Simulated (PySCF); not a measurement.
# Es(82+): ionisation energy

Es(82+) [Ne] 3s2 3p5 (2P) → Es(83+) [Ne] 3s2 3p4 (3P), as a difference of total energies. All numbers are calculated (PySCF 2.14, the spin-free X2C one-electron Hamiltonian (Gaussian nucleus), in an uncontracted even-tempered set (16 s from 30 bohr⁻², ratio 2.5; 13 p from 39 bohr⁻², ratio 2.5; 4 d from 150 bohr⁻², ratio 2.7; 4 f from 230 bohr⁻², ratio 2.7)). Correlated levels: outer shells: 1s2 frozen; virtual orbitals above 40 to 60 times the deepest correlated orbital energy dropped. The calculations carry no spin-orbit coupling.

| method | ionisation energy (eV) |
| --- | --- |
| UHF | 12175.5 |
| LDA | 12176.2 |
| PBE | 12178.4 |
| PBE0 | 12178.2 |
| r2SCAN | 12179.5 |
| TPSS | 12178.8 |
| MN15 | 12193.2 |
| MP2 (outer shells) | 12177.0 |
| SCS-MP2 (outer shells) | 12176.9 |

Spin-orbit coupling is strong in these open shells (close to jj coupling). The scalar numbers leave it out and a first-order estimate fails, so it can dominate the gap to the real levels.

Breit and QED terms and the two-electron picture change are absent.

For comparison: 11740 ± 170 eV (theoretical estimate listed by NIST; NIST Atomic Spectra Database, ionization energies).
